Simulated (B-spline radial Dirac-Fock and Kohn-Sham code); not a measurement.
# Kohn-Sham estimates against Dirac-Fock for the levels of Am³⁺

System: americium as Am³⁺, [Rn] 5f6.

The density-functional columns are spherical, spin-unpolarised Dirac-Kohn-Sham results without Breit or QED terms: −ε is minus the orbital energy of the initial state and ΔSCF the difference of two total energies. The reference in the last column comes from Dirac-Fock energy differences between relaxed states, corrected for Breit and QED terms. All numbers are from a radial finite-basis atomic code, in eV; a selection of levels is shown. For the 1s level of heavy atoms much of the gap between ΔSCF and the reference is the Breit and QED part, -824.5 eV here; for other levels the error of the functional can be larger.

| level | PBE −ε | PBE ΔSCF | LDA −ε | LDA ΔSCF | Dirac-Fock |
| --- | --- | --- | --- | --- | --- |
| K (1s) | 125105.2 | 125921.4 | 125014.8 | 125827.6 | 125003.5 |
| L1 (2s) | 23676.7 | 23833.6 | 23661.6 | 23819.0 | 23847.2 |
| L2 (2p1/2) | 22886.0 | 23093.4 | 22878.3 | 23085.9 | 22984.5 |
| L3 (2p3/2) | 18392.0 | 18549.1 | 18388.9 | 18546.3 | 18543.9 |
| M1 (3s) | 6058.7 | 6106.3 | 6054.7 | 6102.4 | 6174.4 |
| M2 (3p1/2) | 5691.9 | 5743.9 | 5690.1 | 5742.2 | 5783.7 |
| M3 (3p3/2) | 4647.7 | 4691.5 | 4647.2 | 4691.1 | 4743.2 |
| M4 (3d3/2) | 4062.4 | 4115.7 | 4062.6 | 4116.0 | 4133.4 |
| M5 (3d5/2) | 3854.4 | 3905.0 | 3854.7 | 3905.4 | 3928.8 |
| N1 (4s) | 1592.4 | 1613.7 | 1590.5 | 1611.8 | 1662.1 |
| N2 (4p1/2) | 1424.1 | 1445.6 | 1423.2 | 1444.7 | 1483.7 |
| N3 (4p3/2) | 1147.5 | 1166.7 | 1146.6 | 1165.9 | 1205.6 |
| N4 (4d3/2) | 878.6 | 898.2 | 878.5 | 898.1 | 922.3 |
| N5 (4d5/2) | 828.3 | 847.2 | 828.2 | 847.2 | 871.7 |
| N6 (4f5/2) | 474.5 | 494.4 | 474.9 | 494.8 | 496.9 |
| N7 (4f7/2) | 461.0 | 480.6 | 461.4 | 481.1 | 483.8 |
| O1 (5s) | 378.9 | 390.1 | 379.2 | 390.4 | 406.9 |
| O2 (5p1/2) | 311.8 | 322.6 | 312.2 | 323.1 | 333.9 |
| O3 (5p3/2) | 243.7 | 253.7 | 243.7 | 253.7 | 266.6 |
| O4 (5d3/2) | 144.8 | 154.2 | 145.0 | 154.4 | 156.8 |
| O5 (5d5/2) | 134.6 | 143.8 | 134.7 | 143.9 | 146.6 |
| O6,7 (5f) | 29.31 | 36.71 | 29.57 | 36.97 | 33.80 |
| P1 (6s) | 77.20 | 84.20 | 77.55 | 84.56 | 86.46 |
| P2 (6p1/2) | 57.27 | 63.84 | 57.62 | 64.21 | 62.63 |
| P3 (6p3/2) | 45.88 | 51.87 | 46.14 | 52.14 | 50.69 |

**Question.** Order the estimates of the K (1s) level by their distance from the Dirac-Fock value, nearest first.
A. PBE ΔSCF
B. PBE −ε
C. LDA −ε
D. LDA ΔSCF

**Answer.** C (11.2 eV), B (101.7 eV), D (824.1 eV), A (917.9 eV).

An eigenvalue near the reference for a deep level is a cancellation of errors: it lacks relaxation, carries self-interaction and omits Breit and QED terms.

Values without a named source are computed, but for edge energies of neutral atoms, which are taken from tables.
